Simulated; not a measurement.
Ts, configuration [Rn] 5f14 6d10 7s2 7p5 (a chosen configuration; the ground configuration is not known). All-electron calculation, scalar-relativistic Kohn-Sham, LB94 model potential, spin-polarised, spherical densities, finite nucleus; open shells are filled with parallel spins first (spin-orbit coupling, left out, can overturn this in heavy ions); Fermi nuclear charge, rms radius 6.13 fm (estimated from 0.836 A^(1/3) + 0.57 fm). Program: a radial shooting solver on a logarithmic mesh with Libxc functionals.

Unscreened Slater integrals over Kohn-Sham orbitals (eV). They are taken over the spin-up orbitals.

\begin{tabular}{lr}
integral & value \\ \hline
F0(7p,7p) & 8.8359 \\
F2(7p,7p) & 4.7723 \\
F0(7p,7s) & 10.283 \\
G1(7p,7s) & 4.7794 \\
F0(7p,6d) & 10.859 \\
F2(7p,6d) & 3.6816 \\
G1(7p,6d) & 1.4381 \\
G3(7p,6d) & 1.2013 \\
F0(7s,7s) & 13.316 \\
F0(7s,6d) & 14.999 \\
G2(7s,6d) & 4.9771 \\
F0(6d,6d) & 18.319 \\
F2(6d,6d) & 9.8840 \\
F4(6d,6d) & 6.7248 \\
\end{tabular}

Derived for the open shells (J is the average intra-shell exchange parameter used in DFT+U). 7p: J = F2/5 = 0.9545 eV.

The run behind this needed 4 s on one thread (processor not recorded).
